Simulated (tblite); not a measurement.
Run record: tight-binding relaxation, `[SiH3]O[C@@]1([SiH2]OC=C1)[SiH3]`.

Computed with GFN2-xTB geometry optimisation, gas phase (tblite 0.8.0). Start geometry: from a force field or distance geometry. The input is one job of a driver script: a line of settings, then coordinates in Å.

Command:
```bash
OMP_NUM_THREADS=1 python probes_run.py task.json out
```

Input:
```
{"job": {"kind": "relax", "xc": "GFN2-xTB", "basis": "xTB"}, "charge": 0, "multiplicity": 1}
Si     2.456400    -0.319800    -0.086600
O      1.036700    -0.311400     0.861000
C     -0.115900    -0.024400     0.200500
Si    -0.048700     1.663100    -0.579000
C     -0.644100    -1.079800    -0.645100
C     -1.879900    -1.435300    -0.518100
O     -2.629800    -0.787200     0.427600
Si    -1.485700     0.012700     1.483500
H      2.728700    -1.667100    -0.594800
H      3.562500     0.034900     0.818400
H      2.428800     0.632100    -1.189200
H     -1.392400     2.283700    -0.684400
H      0.677300     1.699200    -1.818100
H      0.687600     2.514900     0.379500
H      0.015100    -1.565100    -1.411000
H     -2.333600    -2.238800    -1.125800
H     -1.911900     1.380300     1.804700
H     -1.160000    -0.785600     2.665000
```

Question: Give the output.

Answer: 
```
step      E/eV     max force
  0    -677.05217    4.211
  1    -677.43942    2.252
  2    -677.56753    1.127
  3    -677.62702    0.612
  4    -677.69427    0.569
  5    -677.73418    0.645
  6    -677.77997    0.537
  7    -677.80931    0.377
  8    -677.83560    0.448
  9    -677.85671    0.360
... (180 lines left out)
190    -678.12684    0.040
191    -678.12710    0.043
192    -678.12731    0.022
193    -678.12745    0.028
194    -678.12757    0.028
195    -678.12771    0.025
196    -678.12780    0.026
197    -678.12791    0.014
198    -678.12795    0.013
199    -678.12797    0.007
```

«max force» is the largest atomic force in eV/Å.

Question: From which step on does the largest force stay under 0.1 eV/Å, and how much energy is left to gain from there?

Answer: From step 164 (0.041 eV/Å), 12.6 meV above the end.

In short: energy lowered by 24.8 kcal/mol over 199 steps; largest atomic force 0.007 eV/Å at the end.

Question: Give the final coordinates.

Answer: 0.942 Å rms from the input after alignment:
```
atom  x, y, z in Å
Si1    2.3450   -0.8535    0.2353
O2     1.3040    0.3797    0.2112
C3    -0.1090    0.3889   -0.0058
Si4   -0.3886    2.1835   -0.6160
C5    -0.5529   -0.6004   -1.0377
C6    -1.5049   -1.4354   -0.6516
O7    -1.9624   -1.3455    0.6339
Si8   -1.1579   -0.1948    1.5022
H9     1.9721   -1.8754    1.2198
H10    3.5485   -0.1196    0.5995
H11    2.4592   -1.5126   -1.0707
H12   -1.8052    2.3776   -0.9360
H13    0.4321    2.3870   -1.8097
H14    0.0413    3.0821    0.4534
H15   -0.1116   -0.6107   -2.0184
H16   -1.9910   -2.1970   -1.2396
H17   -2.1347    0.7867    1.9552
H18   -0.3928   -0.8343    2.5634
```

Question: How long does this job take on Arm Neoverse N1, one thread, no GPU, on a shared host?

Answer: About 3.3 s.
Labels such as C1 count atoms from 1, the log's own numbers from 0.
